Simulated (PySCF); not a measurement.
C₅H₄O₃.
Z-matrix (Å and degrees, GFN2-xTB geometry), rows numbered from 1:
```
O 
C   1  1.1926
C   2  1.5187  1  125.16
C   3  1.4932  2  115.63  1    -4.59
C   4  1.3268  3  107.95  2  -115.75
O   5  1.3762  4  113.30  3    -1.25
C   6  1.3463  5  109.29  4     0.38
O   7  1.1928  3  127.49  2   -58.32
H   2  1.1043  1  122.96  3  -178.81
H   3  1.0942  2  107.31  1   124.26
H   4  1.0701  3  124.40  2    61.98
H   5  1.0731  4  131.61  3   179.29
```

NICS is the negative of the GIAO shielding at a point without a nucleus: at the ring centre (0) and 1 Å above and below it (1); zz is the component along the ring normal. Level: GIAO PBE0/pcSseg-1 (PySCF, non-relativistic, gas phase) on the GFN2-xTB geometry, one conformer.

Ring bond lengths (Å), with Mayer bond orders in brackets: C3–C4 1.493 (1.02), C4–C5 1.327 (1.82), C5–O6 1.376 (0.96), O6–C7 1.346 (1.05), C7–C3 1.538 (0.94).

Q: Give the NICS values of each ring in ppm.

A: 
| ring | type | NICS(0) | NICS(1), two faces | NICS(1)zz, two faces | rms pucker (Å) | centre to ring atoms, mean (Å) |
| --- | --- | --- | --- | --- | --- | --- |
| C3–C4–C5–O6–C7 | 5-membered ring with O; formal bonds 1 double, 4 single | -2.9 | -3.1 / -3.1 | -4.1 / -3.2 | 0.01 | 1.20 |

Q: What do they say, and how far can they be read as aromaticity?

A: 
- C3–C4–C5–O6–C7: mean NICS(1)zz -3.7 ppm, shielded. C3 has four or more neighbours, and the NICS criterion for π rings isn't applied.

Q: What is the mean of the two in-plane components of NICS at the first NICS(1) probe listed for ring C3–C4–C5–O6–C7, 1 Å off the ring?

A: The isotropic value is a third of the trace: (3 × -3.1 − (-4.1))/2 = -2.6 ppm.

Q: Give the inner angles of the rings and the Hirshfeld charges of the ring atoms.

A: 
- C3–C4–C5–O6–C7: C3 101.4° (-0.045 e), C4 108.0° (-0.076 e), C5 113.3° (+0.034 e), O6 109.3° (-0.087 e), C7 108.0° (+0.217 e); sum 540.0° against 540° for a flat convex ring.

On AMD EPYC, one thread, no GPU (shared host), this took 55 s wall (with the writing of density and orbital grids) and 0.73 GiB of memory at its peak. This is the whole shielding run at PBE0/pcSseg-1, SCF included.
